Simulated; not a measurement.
Gas-phase electronic energies from the program, PBE0-D4/def2-TZVP geometries. CBS: MP2 limit from def2 TZ/QZ plus the TZ coupled-cluster correction, frozen cores. DFT in def2-TZVPP. For Se outer-core shells are correlated without core-valence functions, which leaves a few kJ/mol of doubt a bond. Scalar relativity is left out up to krypton. Each species was taken in one conformer, which may not be the lowest.

Reaction (substitution at a C–O bond): `CO[SiH2][SiH](O)F` + `P[SeH]` → `C[Se]P` + `O[SiH2][SiH](O)F`

```csv
level,ΔE (kJ/mol),difference from CCSD(T)/CBS
PBE-D4,-55.4,0.6
r2SCAN-D4,-54.3,1.7
PBE0-D4,-53.7,2.3
ωB97X-V,-48.7,7.3
B2PLYP,-51.3,4.7
PBE,-53.8,2.2
PBE0,-52.5,3.5
HF/def2-TZVPP,-35.8,20.2
SCS-MP2/def2-TZVPP,-54.9,1.1
CCSD/def2-TZVPP,-50.6,5.4
CCSD(T)/def2-TZVPP,-53.4,2.6
MP2/def2-QZVPP,-63.1,-7.1
SCS-MP2/def2-QZVPP,-56.3,-0.3
HF/CBS(def2),-35.1,20.9
MP2/CBS(def2),-64.4,-8.4
CCSD/CBS(def2),-53.2,2.8
CCSD(T)/CBS,-56.0,0
```

Largest T1 diagnostic among the species: 0.012.

In def2-TZVPP, CCSD(T) changes the Hartree–Fock value by −17.6 kJ/mol (the triples alone add −2.9 kJ/mol) and MP2 changes it by −26.0 kJ/mol.

CCSD(T)/CBS has its own doubt, a few kJ/mol and more with outer-core shells, so smaller differences from it don't rank the levels.

Wall-clock times of runs on species here: PBE0-D4/def2-TZVP vibrational analysis (3 runs), 38 s to 2.2 min each. They ran on 2 to 4 threads of Arm Neoverse V1 or Intel Xeon Platinum 8259CL (where recorded). Some shared hosts; development build.
